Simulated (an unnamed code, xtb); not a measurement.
PBE against PBE0 for S(SiH3)2, multiplicity 1. Each level is taken at its own relaxed geometries (xtb for GFN2-xTB; the unnamed code for the rest; where no basis is named, def2-TZVP; DFT functionals carry a dispersion term only where D3 is named).

The structure compared is the lowest at PBE0 among those that both levels reach and that pass the checks made (modes over 15 cm⁻¹, clear bonding, no singlet with degenerate open orbitals and, where defined, T1 under 0.022 for singlets or 0.03 for open shells and <S²> within 0.1 of the pure value). Its geometry at PBE:

```xyz
9

S      0.0000    -1.3733     0.0000
Si     0.1448     0.0321     1.6232
H     -1.0716     0.8983     1.6965
H      0.2620    -0.7871     2.8647
H      1.3483     0.9066     1.4734
Si    -0.1448     0.0321    -1.6232
H      1.0716     0.8983    -1.6965
H     -0.2620    -0.7871    -2.8647
H     -1.3483     0.9066    -1.4734
```
Charge 0, spin multiplicity 1.

```csv
quantity,GFN2-xTB,PBE,PBE0
"Cs saddle (bent, 98°; mode on H atoms) above the C2v minimum (kcal/mol)",0.7,0.5,___
mean Si–H bond (Å),1.456,1.494,___
mean S–Si bond (Å),2.145,2.152,___
highest mode (cm⁻¹),2376,2187,___
harmonic zero-point energy (kcal/mol),31.48,31.57,___
```

### Question
Estimate the withheld PBE0 values from the levels shown.

### Answer

- Cs saddle (bent, 98°; mode on H atoms) above the C2v minimum (kcal/mol), PBE0: 0.4
- mean Si–H bond (Å), PBE0: 1.485
- mean S–Si bond (Å), PBE0: 2.138
- highest mode (cm⁻¹), PBE0: 2250
- harmonic zero-point energy (kcal/mol), PBE0: 32.60

PBE − PBE0: Cs saddle (bent, 98°; mode on H atoms) above the C2v minimum (kcal/mol) +0.1; mean Si–H bond (Å) +0.010; mean S–Si bond (Å) +0.014; highest mode (cm⁻¹) -63; harmonic zero-point energy (kcal/mol) -1.03.

Energy differences are electronic, without zero-point terms. The ab initio and DFT runs are restricted. Only some starts were tried; other isomers or loose complexes may lie lower. Modes are matched by rank, not by symmetry. 

PBE0 is itself an approximate functional, so these are differences between two approximations. Differences are taken before rounding.
Bonds are judged by distance (1.2 times the sum of covalent radii, 1.32 for bridging hydrogen, 1.5 where pieces are held stiffly; atoms across a flat four-ring of two O, N, S or halogen bridges, and doubly bridged s-block atoms, are not joined).
